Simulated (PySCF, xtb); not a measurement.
Ga(H)2(Cl)(MeCN) (C₂H₅ClGaN), SMILES C(#N)C.[GaH2][Cl] (of its parts, which are bonded in the computed structure), neutral, multiplicity 1.

Harmonic wavenumbers (cm⁻¹) from GFN2-xTB in xtb at its own minimum, in rising order: 23, 30, 38, 121, 195, 350, 372, 374, 392, 455, 544, 707, 983, 985, 1012, 1354, 1386, 1388, 1727, 1744, 2370, 3009, 3013, 3015.

Problem. What does PBE0-D3(BJ)/def2-SVP (PySCF 2.14.0) give at its own minimum? (Estimate from the structure and the level; the computed values follow.)

Solution. 19, 36, 79, 169, 210, 385, 388, 411, 494, 520, 683, 744, 986, 1032, 1035, 1379, 1429, 1430, 1983, 1990, 2460, 3076, 3186, 3188. Paired by order, the mean absolute difference is 72 cm⁻¹ and the zero-point energies are 36.6 and 39.0 kcal/mol.
